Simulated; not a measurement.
Molecule: BNH (charge -1, singlet). SMILES: [B-]=N
Geometry: optimised at B3LYP-D3(BJ)/def2-TZVP.

Parts of the frozen-core correlation energy in STO-3G (hartree). Frozen orbitals: 2; correlated occupied orbitals by spin: 5 and 5; virtual: 4 and 4.

| term | value |
|---|---|
| reference (HF) | -78.40401 |
| MP2 opposite-spin | -0.07829 |
| MP2 same-spin | -0.02096 |
| CCSD correlation | -0.11380 |
| (T) | -0.00702 |
| FCI minus CCSD(T) | -0.00061 |
| T1 diagnostic | 0.025 |
| largest doubles amplitude | 0.093 |
